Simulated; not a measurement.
Species: Gd4+. Configuration: [Xe] 4f6 (the NIST ground configuration). Method: non-relativistic Kohn-Sham, PBE, spin-unpolarised, spherical densities, point nucleus; relativity is left out, which matters for an element this heavy; computed with a radial shooting solver on a logarithmic mesh with Libxc functionals.

Normalised radial functions P(r) = r R(r), r in bohr:

```
   r/bohr * 4d, o 5p, + 4f (the largest magnitude, 1.4, reaches the edge; | marks zero, & curves that meet)
 0.004019                             &
 0.004679                             &
 0.005447                             &
 0.006291                             &
 0.007324                             &
 0.008458                             &o
 0.009847                             &o
  0.01146                             &o
  0.01324                             &o
  0.01541                             &o
   0.0178                             & o
  0.02072                             +*o
  0.02412                             +* o
  0.02786                             +* o
  0.03243                             + * o
  0.03745                             + * o
   0.0436                             +  *o
  0.05036                             +   &
  0.05862                             +   o *
  0.06825                             |+  o   *
  0.07882                             |+ o      *
  0.09176                             |&          *
    0.106                            o| +          *
   0.1234                          o  |  +           *
   0.1436                        o    |   +          *
   0.1659                       o     |     +        *
   0.1931                       o     |       +   *
    0.223                        o    |       * +
   0.2596                           o | *          +
   0.2998                       *     |o             +
    0.349                *            |    o            +
   0.4063         *                   |       o           +
   0.4692    *                        |         o           +
   0.5463  *                          |       o             +
   0.6309   *                         |    o                +
   0.7345      *                     o|                   +
    0.855           *         o       |                 +
   0.9875                &            |              +
     1.15            o        *       |            +
    1.328           o            *    |         +
    1.546           o               * |      +
    1.799              o             *|    +
    2.078                  o          *  +
    2.419                      o      * +
    2.794                         o   *+
    3.252                           o &
    3.756                            o&
    4.373                             &
     5.09                             &
    5.879                             &
    6.844                             &
    7.904                             &
    9.202                             &
```

4d: eigenvalue -197.30 eV, 1 radial node at r = 0.268 bohr, <r> = 0.632 bohr, 90 % of the charge inside 0.946 bohr. 5p: eigenvalue -65.939 eV, 3 radial nodes at r = 0.0989, 0.286, 0.715 bohr, <r> = 1.50 bohr, 90 % of the charge inside 2.16 bohr. 4f: eigenvalue -58.502 eV, 0 radial nodes, <r> = 0.773 bohr, 90 % of the charge inside 1.28 bohr.

Timing: the calculation behind this took 0.17 s on one thread of Arm Neoverse N1. The host was shared with other jobs.
